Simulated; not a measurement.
A run for the program: R-CCSD(T)/cc-pVTZ on BH6N (SMILES B.N), a point of a bond scan (R = 1.016 Å).

Input:
```yaml
crystal:
  periodic: [false, false, false]
  atoms:
    - {symbol: B, position_ang: [0.24110658, 0.71646625, 0.54143343]}
    - {symbol: H, position_ang: [1.06053104, 0.26654095, 1.30683230]}
    - {symbol: H, position_ang: [0.69017431, 1.54276761, -0.21704457]}
    - {symbol: H, position_ang: [-0.78508878, 1.06009332, 1.07861883]}
    - {symbol: N, position_ang: [-0.18885986, -0.56121119, -0.42410721]}
    - {symbol: H, position_ang: [-0.58238584, -1.31760815, 0.12826495]}
    - {symbol: H, position_ang: [0.61665346, -0.92530833, -0.92480236]}
    - {symbol: H, position_ang: [-0.88339810, -0.28033829, -1.11028583]}
basis:
  gaussian:
    orbitals: cc-pVTZ
    pivot_positions_ang: [[0.24110658, 0.71646625, 0.54143343], [1.06053104, 0.26654095, 1.30683230], [0.69017431, 1.54276761, -0.21704457], [-0.78508878, 1.06009332, 1.07861883], [-0.18885986, -0.56121119, -0.42410721], [-0.58238584, -1.31760815, 0.12826495], [0.61665346, -0.92530833, -0.92480236], [-0.88339810, -0.28033829, -1.11028583]]
magnetization: {spin_polarized: false}
correlation: {method: ccsd_t, electrons: outside_noble_gas}
scf: {lower_state_search: off}
output: {orbitals: {seedname: ./end}}
```

Q: Predict the final total energy.

A: -83.0635 hartree (reference determinant -82.6528, T1 diagnostic 0.008).

Q: How many basis functions does it have, and what does it roughly cost on one machine?

A: 144 functions; about 8 core-seconds (a rough figure).
